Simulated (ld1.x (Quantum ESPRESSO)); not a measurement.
## carbon (C): ultrasoft pseudisation with revPBE, scalar-relativistic reference atom.

- Element: C (Z = 6)
- Generator: ld1.x (Quantum ESPRESSO) 7.5
- Type: ultrasoft
- Functional: revPBE
- Relativity: scalar-relativistic
- Frozen core: [He]
- Valence charge: 4
- Reference configuration: 2s2 2p0 (charge +2)
- Partial waves: 2s (bound): rcut 0.65, rcutus 0.90 bohr; 2s channel at -2.55 Ry: rcut 0.65, rcutus 0.90 bohr; 2p (bound, empty): rcut 1.75, rcutus 2.40 bohr; 2p channel at -1.55 Ry: rcut 1.75, rcutus 2.40 bohr; 3d channel at 0.3 Ry: rcut 2.00, rcutus 2.40 bohr
- Local potential: all-electron potential smoothed inside 1.92 bohr (lloc = -2)
- Core correction: a·sin(br)/r model core inside 0.65 bohr
- Augmentation charge: PSQ, inside the norm-conserving radii

All-electron outer shells of the reference configuration (revPBE, scalar-relativistic, ld1.x):

| shell | level (eV) | outermost node (bohr) | outermost maximum (bohr) |
| --- | --- | --- | --- |
| 2s | -40.40 | 0.37 | 1.13 |
| 2p | -31.66 | – | 1.03 |

Problem. Is the overlap operator S = 1 + Σ q|β⟩⟨β| positive definite (Bessel basis up to 400 Ry)?

Solution. No: its lowest eigenvalue is -8.402, in the s channel, so the generalised eigenproblem breaks down once the basis is large enough.

Its largest configuration-test error is +77 meV (2s2 2p1). 5 of 7 tests not solved or not reliable. Not counted: 2s2 2p2.3 (solver errors, printed error -119 eV); 2s1 2p3 (solver errors, printed error -105 eV); 2s0 2p4 (solver errors, printed error -105 eV); 2 more.

The ghost test of this file was not conclusive. Its overlap operator is not positive definite in a basis up to 400 Ry (lowest eigenvalue s -8.40), so the file is unfit for use: the generalised eigenproblem breaks down once the basis is large enough, and its test numbers describe a broken file.

Timing: the calculation behind this needed 1.2 s (wall time) on one thread (processor not recorded).
